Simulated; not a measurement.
Mean bond length (Å) of eight silicon and germanium compounds: PBE-D3(BJ) beside PBE0-D3(BJ), computed with an electronic-structure code for isolated molecules in the bases named; differences from unrounded values. The eight are the first of their class met in an unordered collection, after screening for sound electronic states; none was chosen by its value. Each level has its own optimised geometry.

```json
[
 {"molecule": "Ge(H)2(OEt)(NH2) (C2H9GeNO), SMILES [O](CC)[GeH2][NH2]", "basis": "def2-SVP", "PBE0-D3(BJ)": "1.319"},
 {"molecule": "C2H8N2OSi, SMILES C/C=N\\[Si@@H](O)N", "basis": "def2-SVP", "PBE0-D3(BJ)": "1.291"},
 {"molecule": "C₄H₇FSi, SMILES [SiH](F)(C=C)C=C", "basis": "def2-SVP", "PBE0-D3(BJ)": "1.342"},
 {"molecule": "C₂H₇ClO₂Si, SMILES CCO[SiH](O)Cl", "basis": "def2-SVP", "PBE0-D3(BJ)": "1.352"},
 {"molecule": "C3H4Cl2Ge, SMILES C1(Cl)=[CH][Ge@@H]([CH2]1)[Cl]", "basis": "def2-SVP", "PBE0-D3(BJ)": "1.622"},
 {"molecule": "Ge(H)(Cl)2(vinyl) (C₂H₄Cl₂Ge), SMILES C=[CH][GeH]([Cl])[Cl]", "basis": "def2-SVP", "PBE0-D3(BJ)": "1.549"},
 {"molecule": "C3H5FOSi, SMILES FC[Si@@H](O)C#C", "basis": "def2-SVP", "PBE0-D3(BJ)": "1.372"},
 {"molecule": "C3H8FNSi, SMILES CC/N=C/[SiH2]F", "basis": "def2-SVP", "PBE0-D3(BJ)": "1.334"}
]
```

**Question.** Estimate the PBE-D3(BJ) values and say how PBE-D3(BJ) differs from PBE0-D3(BJ) over the set. (An estimate is asked for; the answer gives what the named calculation found.)

**Answer.** 
```tsv
molecule	PBE-D3(BJ)	difference
Ge(H)2(OEt)(NH2) (C2H9GeNO), SMILES [O](CC)[GeH2][NH2]	1.331	0.012
C2H8N2OSi, SMILES C/C=N\[Si@@H](O)N	1.301	0.011
C₄H₇FSi, SMILES [SiH](F)(C=C)C=C	1.351	0.010
C₂H₇ClO₂Si, SMILES CCO[SiH](O)Cl	1.364	0.012
C3H4Cl2Ge, SMILES C1(Cl)=[CH][Ge@@H]([CH2]1)[Cl]	1.635	0.013
Ge(H)(Cl)2(vinyl) (C₂H₄Cl₂Ge), SMILES C=[CH][GeH]([Cl])[Cl]	1.562	0.013
C3H5FOSi, SMILES FC[Si@@H](O)C#C	1.383	0.011
C3H8FNSi, SMILES CC/N=C/[SiH2]F	1.345	0.010
```
PBE-D3(BJ) lies below PBE0-D3(BJ) in 0 and above it in 8 of the eight; the mean signed difference is 0.011 and the largest 0.013 Å.
